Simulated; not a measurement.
Calculated with an electronic-structure code (gas phase, PBE0-D4/def2-TZVP geometries, no zero-point term in ΔE). CCSD(T)/CBS is the MP2 limit (def2-TZVPP, def2-QZVPP) plus CCSD(T) − MP2 in def2-TZVPP, frozen cores. DFT in def2-TZVPP. Each species was taken in one conformer, which may not be the lowest.

Consider the isomerisation: `N=C[SiH2]F` → `N=C(F)[SiH3]`.

Question: Is it downhill or uphill in electronic energy at CCSD(T)/CBS, and by how much? (Estimate.)

Answer: The calculation gave: Uphill: ΔE = +1.70 eV.

Question: What do these levels give: revPBE-D4, r2SCAN0-D4, PBE-QIDH, BLYP, SCS-MP2/def2-QZVPP, HF/CBS(def2)? (An estimate is asked.)

Answer: the program gave: revPBE-D4 1.43, r2SCAN0-D4 1.59, PBE-QIDH 1.62, BLYP 1.51, SCS-MP2/def2-QZVPP 1.75, HF/CBS(def2) 1.74 eV.

Question: What do rigid-rotor, harmonic-oscillator terms from PBE0-D4/def2-TZVP frequencies (298.15 K, 1 bar) make of the CCSD(T)/CBS value? (An estimate is asked.)

Answer: The calculation gave: ΔZPE = -0.08 eV, ΔH = +1.63 eV, ΔS = 2 J/(mol·K), ΔG = +1.62 eV.

Largest T1 diagnostic among the species: 0.014.

From r2SCAN to r2SCAN0 (25 % exact exchange), in def2-TZVPP and without D4, ΔE moves by +0.06 eV. Leaving LDA and LC-ωPBE aside and taking each functional with its dispersion term where it has one, the values, not all of them listed here, spread over 0.25 eV, from PBE-D4 to BHLYP-D4. LDA lies −0.08 eV from PBE without D4. At CCSD(T), def2-SVP lies −0.27 eV from the extrapolated value and def2-TZVPP −0.05 eV.

Wall times of runs on species here (8 atoms): revPBE-D4/def2-TZVPP single point (2 runs), 1.6 to 2.3 s each; LC-wPBE/def2-TZVPP single point (2 runs), 2 to 2.8 s each; MP2/def2-QZVPP single point (2 runs), 12 to 21 s each; PBE0-D4/def2-TZVP vibrational analysis (2 runs), 77 s to 1.8 min each. They ran on 2 threads of Arm Neoverse V1 or Arm Neoverse V2. The hosts were shared, so the times are rough. The program was a development build.
